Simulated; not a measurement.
def2 core potentials replace the inner electrons of Sn.

Cartesian coordinates (Å):
```xyz
55

Sn     1.2844     0.5708    -0.0336
O     -0.1565     2.1531    -0.1415
Sn    -2.2025     2.2396     0.4227
O     -2.8730     0.2190     0.3529
Sn    -1.8581    -1.6452     0.5380
O      0.1445    -1.2431    -0.0448
O      0.6636     0.4570    -2.0772
Sn    -0.3427     2.3232    -2.2629
O     -2.3513     1.9019    -1.6865
Sn    -3.4898     0.1031    -1.6941
O     -2.0558    -1.4654    -1.5849
Sn    -0.0012    -1.5689    -2.1484
O      2.7700     2.1291    -0.6110
O      1.6705     3.2492    -2.2729
C      2.6569     3.0048    -1.5176
H      3.5550     3.6560    -1.6761
O     -0.8641     4.4549    -1.9522
O     -2.0739     4.4061    -0.0127
C     -1.5168     4.9718    -0.9991
H     -1.6162     6.0871    -1.0322
O     -4.3439     2.7956     0.4044
O     -5.2193     1.3800    -1.1624
C     -5.2697     2.3194    -0.3159
H     -6.2747     2.7967    -0.1854
O     -4.9732    -1.4195    -1.0722
O     -3.8706    -2.5626     0.5721
C     -4.8630    -2.2985    -0.1685
H     -5.7711    -2.9324     0.0001
O     -1.3535    -3.7780     0.2388
O     -0.1630    -3.7365    -1.7129
C     -0.7113    -4.2986    -0.7211
H     -0.6171    -5.4142    -0.6854
O      2.1313    -2.1448    -2.1153
O      3.0235    -0.6738    -0.6108
C      3.0661    -1.6398    -1.4243
H      4.0715    -2.1154    -1.5565
H     -2.0655     2.4787     2.1198
H     -1.6818    -1.7504     2.2460
H     -0.5017     2.4507    -3.9682
H     -3.9574     0.0114    -3.3447
H     -0.1370    -1.8123    -3.8433
C      1.7731     0.6492     2.0917
C      2.8040    -0.3650     2.4575
C      2.4374    -1.6900     2.7805
C      3.4134    -2.6515     3.0771
C      4.7751    -2.3085     3.0534
C      5.1518    -0.9946     2.7300
C      4.1765    -0.0344     2.4320
H      0.7967     0.4790     2.5868
H      2.0962     1.6929     2.2606
H      1.3722    -1.9687     2.7891
H      3.1075    -3.6781     3.3296
H      5.5414    -3.0631     3.2867
H      6.2163    -0.7159     2.7065
H      4.4768     0.9890     2.1583
```
Charge 0, spin multiplicity 1.

Q: Predict the total energy, HOMO–LUMO gap, LUMO, dipole moment and HOMO from the program with PBE0-D3(BJ)/def2-SVP // PBE-D3(BJ)/def2-SVP.

A: 
The total energy is -85533.88 eV. The HOMO–LUMO gap is 4.83 eV and the LUMO comes out as -1.81 eV. The dipole moment comes out as 0.76 D and the HOMO comes out as -6.64 eV.
